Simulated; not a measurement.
Values are calculated unless marked as measured or tabulated.
Cm, 96 electrons, occupied as [Rn] 5f7 6d1 7s2 (the NIST ground configuration). Code: a radial shooting solver on a logarithmic mesh with Libxc functionals. Model: scalar-relativistic Kohn-Sham, exchange-only LDA, spin-unpolarised, spherical densities, finite nucleus; Fermi nuclear charge, rms radius 5.8153 fm.

X-ray form factor f0, the Fourier transform of the density (f0(0) = 96):

| sin(theta)/lambda (1/angstrom) | f0 (electrons) |
|---|---|
| 0.05 | 94.292 |
| 0.1 | 90.338 |
| 0.15 | 85.710 |
| 0.2 | 81.003 |
| 0.25 | 76.390 |
| 0.3 | 71.999 |
| 0.4 | 64.206 |
| 0.5 | 57.773 |
| 0.6 | 52.403 |
| 0.8 | 43.839 |
| 1 | 37.336 |
| 1.25 | 31.084 |
| 1.5 | 26.079 |
| 2 | 18.854 |

The calculation behind this took 1.4 s of wall time on one thread (processor not recorded).
